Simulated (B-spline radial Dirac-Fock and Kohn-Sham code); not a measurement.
# Binding energies of Np⁴⁵⁺ at several levels of theory

System: neptunium as Np⁴⁵⁺, [Kr] 4d10 4f2.

The density-functional columns are spherical, spin-unpolarised Dirac-Kohn-Sham results without Breit or QED terms: −ε is minus the orbital energy of the initial state and ΔSCF the difference of two total energies. The reference in the last column comes from Dirac-Fock ΔSCF + Breit + QED. All numbers are from an atomic code on a B-spline grid, in eV; a selection of levels is shown. For the 1s level of heavy atoms much of the gap between ΔSCF and the reference is the Breit and QED part, -765.4 eV here; for other levels the error of the functional can be larger.

| level | LDA −ε | LDA ΔSCF | Dirac-Fock |
| --- | --- | --- | --- |
| K (1s) | 120655.0 | 121468.2 | 120705.1 |
| L1 (2s) | 24258.6 | 24438.3 | 24471.0 |
| L2 (2p1/2) | 23501.6 | 23729.0 | 23638.8 |
| L3 (2p3/2) | 19466.9 | 19648.4 | 19647.9 |
| M1 (3s) | 7616.4 | 7687.7 | 7751.3 |
| M2 (3p1/2) | 7270.2 | 7346.0 | 7379.2 |
| M3 (3p3/2) | 6325.6 | 6393.1 | 6434.5 |
| M4 (3d3/2) | 5774.0 | 5851.9 | 5857.5 |
| M5 (3d5/2) | 5583.0 | 5658.1 | 5669.3 |
| N1 (4s) | 3241.0 | 3278.7 | 3312.2 |
| N2 (4p1/2) | 3084.8 | 3122.9 | 3142.5 |
| N3 (4p3/2) | 2796.2 | 2831.3 | 2854.3 |
| N4 (4d3/2) | 2550.0 | 2586.2 | 2586.1 |
| N5 (4d5/2) | 2492.8 | 2528.3 | 2529.9 |
| N6,7 (4f) | 2182.6 | 2221.2 | 2218.1 |

Values without a named source are computed, but for edge energies of neutral atoms, which are taken from tables.
